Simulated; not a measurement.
```yaml
crystal:
  periodic: [false, false, false]
  atoms:
    - {symbol: C, position_ang: [-0.997075, 0.013013, -1.533071]}
    - {symbol: Al, position_ang: [0.173200, -0.175847, -0.015352]}
    - {symbol: O, position_ang: [0.485387, -2.042418, 0.113375]}
    - {symbol: Al, position_ang: [0.796839, 1.123525, 1.621063]}
    - {symbol: H, position_ang: [-1.589046, -1.305296, -2.105963]}
    - {symbol: H, position_ang: [-1.892339, -0.005831, -1.273596]}
    - {symbol: H, position_ang: [-0.874015, 0.509098, -2.219851]}
    - {symbol: H, position_ang: [1.309593, -2.505301, 1.133728]}
    - {symbol: H, position_ang: [0.160363, 2.041357, 3.199197]}
    - {symbol: H, position_ang: [2.486616, 1.997938, 1.600817]}
basis:
  gaussian: {orbitals: def2-TZVPD}
magnetization: {spin_polarized: false, initial_magnetization: 2}
hamiltonian: {xc: {name: r2SCAN50}}
output: {forces: true}
```

```sh
$ dft run in.yaml --threads 2 --pin off --events-out ev --progress --plain --max-ram 4352MiB
```

It prints (some lines left out):

```
Functional definition: r2SCAN50
  name "r2SCAN50"
  cite "Bursch, Neugebauer, Ehlert & Grimme, J. Chem. Phys. 156, 134105 (2022) doi:10.1063/5.0086040"
  cite "Furness, Kaplan, Ning, Perdew & Sun, J. Phys. Chem. Lett. 11, 8208 (2020) doi:10.1021/acs.jpclett.0c02405"
  cite "Furness, Kaplan, Ning, Perdew & Sun, J. Phys. Chem. Lett. 11, 9248 (2020) doi:10.1021/acs.jpclett.0c03077"
  parent r2scan
  parameter a = 0.5
  parameter k0 = 0.174
  parameter k1 = 0.065
  parameter a1 = 4.9479
  exchange = (1 - a)*r2scan_x(k0 = k0, k1 = k1, a1 = a1) + a*exact_x
  correlation = r2scan_c
1362 factors; their error is unknown
mean field evaluation 1: about -16347.1624 eV, gradient 7.5e1 eV
mean field evaluation 2: about -16229.6719 eV, gradient 1.7e2 eV
mean field evaluation 4: about -16361.3664 eV, gradient 1.0e1 eV
mean field evaluation 8: about -16362.0668 eV, gradient 1.1e0 eV
mean field evaluation 16: about -16362.0906 eV, gradient 1.5e-1 eV
mean field evaluation 32: about -16362.1524 eV, gradient 1.4e-4 eV
mean field -16362.15240780 eV, -601.2980103213 hartree, gradient 3.2e-5 eV, S^2 2.000000; 5 other end points of the search recorded, 0 dependent functions left out
the calculation of the forces begins
reference -16362.15242375 eV, -601.2980109074 hartree; 24, 22 occupied and 193, 195 virtual orbitals, 1362 factors
Total energy: -16362.15242375 eV, -601.2980109074 hartree
Atom 0 at    -0.997075     0.013013    -1.533071 Å, force     2.737147   -13.336268     8.611413 eV/Å
Atom 1 at     0.173200    -0.175847    -0.015352 Å, force    -0.388754    -6.127287    -3.276624 eV/Å
Atom 2 at     0.485387    -2.042418     0.113375 Å, force     3.574500     0.564362     4.686256 eV/Å
Atom 3 at     0.796839     1.123525     1.621063 Å, force     0.379192     3.652034     5.394978 eV/Å
Atom 4 at    -1.589046    -1.305296    -2.105963 Å, force     2.796501     3.172836     1.297468 eV/Å
Atom 5 at    -1.892339    -0.005831    -1.273596 Å, force    -8.118307     1.390002     3.085940 eV/Å
Atom 6 at    -0.874015     0.509098    -2.219851 Å, force     2.475335     9.266579   -12.741063 eV/Å
Atom 7 at     1.309593    -2.505301     1.133728 Å, force    -4.078244     2.601638    -4.930160 eV/Å
Atom 8 at     0.160363     2.041357     3.199197 Å, force     0.940120    -0.978705    -2.044009 eV/Å
Atom 9 at     2.486616     1.997938     1.600817 Å, force    -0.317491    -0.205190    -0.084199 eV/Å
Dipole moment:     0.385378     0.464315     0.111220 e Å
```

Run time 90 s (2 threads of an Arm Neoverse V1 on a shared host); peak host memory 1.1 GiB.
